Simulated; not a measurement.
All-electron atom: the krypton ion Kr29+ in [He] 2s2 2p3. Method: scalar-relativistic Kohn-Sham, SOGGA, spin-unpolarised, spherical densities, point nucleus; computed with a radial shooting solver on a logarithmic mesh with Libxc functionals.

Unscreened Slater integrals over Kohn-Sham orbitals (hartree).

\begin{tabular}{lr}
integral & value \\ \hline
F0(2p,2p) & 6.0430 \\
F2(2p,2p) & 2.8891 \\
F0(2p,2s) & 5.5044 \\
G1(2p,2s) & 3.1031 \\
F0(2p,1s) & 8.1799 \\
G1(2p,1s) & 1.5543 \\
F0(2s,2s) & 5.1674 \\
F0(2s,1s) & 7.2470 \\
G0(2s,1s) & 0.71903 \\
F0(1s,1s) & 22.741 \\
\end{tabular}

Derived for the open shells (J is the average intra-shell exchange parameter used in DFT+U). 2p: J = F2/5 = 0.5778 hartree.

Run time: the run behind this took 0.04 s of wall time on one thread of Arm Neoverse V2. The host was shared, so the time is rough.
